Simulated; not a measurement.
Two isomers of C2H6GeOS: A = `[OH][GeH]1[CH2]S[CH2]1`, B = `C=[CH][GeH]([OH])[SH]`.

Gas-phase electronic energies from the program, PBE0-D4/def2-TZVP geometries. CCSD(T)/CBS adds triple-zeta CCSD(T) − MP2 to the extrapolated MP2 energy (def2 sets, frozen cores). DFT in def2-TZVPP. B3LYP here is the variant with VWN-RPA as its local correlation; programs differ in this. For Ge outer-core shells are correlated without core-valence functions, which leaves a few kJ/mol of doubt a bond. Scalar relativity is left out up to krypton. Each species was taken in one conformer, which may not be the lowest. Close contacts that the SMILES don't draw, and that count in the energies: S···Ge 2.69 Å in `[OH][GeH]1[CH2]S[CH2]1`.

(1) Which isomer does CCSD(T)/CBS put lower? Give the gap. (Estimate.)

(2) Give E(B) − E(A) in kJ/mol with PBE-D4, CCSD(T)/def2-TZVPP, CCSD/def2-TZVPP, PBE0-D4, B2PLYP, B3LYP, HF/def2-TZVPP. (Estimate.)

Largest T1 diagnostic: 0.012.

## Answers

(1) The program gave: B, by 48.4 kJ/mol.

(2) The calculation gave: PBE-D4 -40.1, CCSD(T)/def2-TZVPP -53.1, CCSD/def2-TZVPP -55.9, PBE0-D4 -37.4, B2PLYP -57.1, B3LYP -63.6, HF/def2-TZVPP -82.4. None reverses the order clearly.

In def2-TZVPP, CCSD(T) changes the Hartree–Fock value by +29.2 kJ/mol (the triples alone add +2.8 kJ/mol) and MP2 changes it by +39.9 kJ/mol. From PBE to PBE0 (25 % exact exchange), in def2-TZVPP and without D4, E(B) − E(A) moves by +3.1 kJ/mol.

Wall times of runs on species here (11 atoms): PBE-D4/def2-TZVPP single point (2 runs), 1.2 to 2 s each; PBE0-D4/def2-TZVPP single point (2 runs), 1.6 to 2.9 s each; PBE0-D4/def2-TZVP relaxation (2 runs), 20 to 33 s each; PBE0-D4/def2-TZVP vibrational analysis, 85 s; CCSD(T)/def2-TZVPP single point (2 runs), 92 s to 2.6 min each. They ran on 4 threads of AMD EPYC 9R45 or Intel Xeon Platinum 8488C. The hosts were shared, and the program was a development build.
